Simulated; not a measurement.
Born–Oppenheimer molecular dynamics of C$_{3}$H$_{5}$BO$_{2}$ (11 atoms, charge 0, multiplicity 1). It starts from a relaxed structure.

Level of theory: UKS PBE-D4/STO-3G.

| Property | Result |
| --- | --- |
| ensemble | NVT, Nosé–Hoover chain |
| time step | 2 fs |
| steps asked | 40 |
| set temperature | 1500 K |
| thermostat | time constant 20 fs, chain length 3 |
| seed | 980645 |

First frame:

```xyz
11
Properties=species:S:1:pos:R:3
C -0.697 -0.906 1.118
B 0.110 0.050 0.154
C 0.639 -0.134 -1.324
O -0.416 0.933 -1.126
C 0.510 1.522 0.299
O 0.771 2.711 0.436
H -0.006 -1.463 1.779
H -1.270 -1.655 0.542
H -1.407 -0.361 1.767
H 0.223 -0.982 -1.904
H 1.609 0.228 -1.720
```

(1) What does the run give?

(2) What happens to the structure?

(3) How do temperature and energy run in time?

Answers

(1) All steps were run.

```yaml
steps_done: 40
time_covered: 80 fs
mean_temperature_over_the_second_half: 1433 K
spread_of_the_potential_energy_over_the_second_half: 36.4 meV per atom
mean_potential_energy_of_the_second_half_above_the_start: 462.9 meV per atom
```

The conserved energy changed by up to 13000 meV per atom, so the integration failed: the time step of 2 fs is too long for the fastest motions that this run met, and the later frames carry no physical meaning.

(2) Parted: B2–O4 1.64 → 2.22 Å, C3–H11 1.11 → 16.76 Å. It ends as C3H4BO2 + H. Pairs count as bonded within 1.25 times the sum of covalent radii (0.12 Å more for H–H). The details hang on the random start.

(3) 
| time (fs) | T (K) | potential energy less start (eV) | conserved less start (meV/atom) |
| --- | --- | --- | --- |
| 0.0 | 1500 | 0.000 | 0.00 |
| 6.0 | 722 | 1.760 | 75.75 |
| 12.0 | 1002 | 3.052 | 214.10 |
| 18.0 | 903 | 5.284 | 393.73 |
| 24.0 | 2491 | 3.583 | 395.03 |
| 30.0 | 89293 | 6.469 | 13461.69 |
| 36.0 | 15550 | 5.993 | 13445.23 |
| 42.0 | 4253 | 5.818 | 13441.33 |
| 48.0 | 1948 | 5.399 | 13441.58 |
| 54.0 | 1084 | 5.146 | 13440.95 |
| 60.0 | 704 | 5.044 | 13440.02 |
| 66.0 | 639 | 4.816 | 13439.94 |
| 72.0 | 576 | 4.700 | 13440.13 |
| 78.0 | 508 | 4.676 | 13439.90 |

Run time: 3.4 min on 1 thread of Intel(R) Xeon(R) Platinum 8259CL CPU @ 2.50GHz (Skylake/Cascade Lake), with other jobs on the host, peak memory 0.14 GiB.
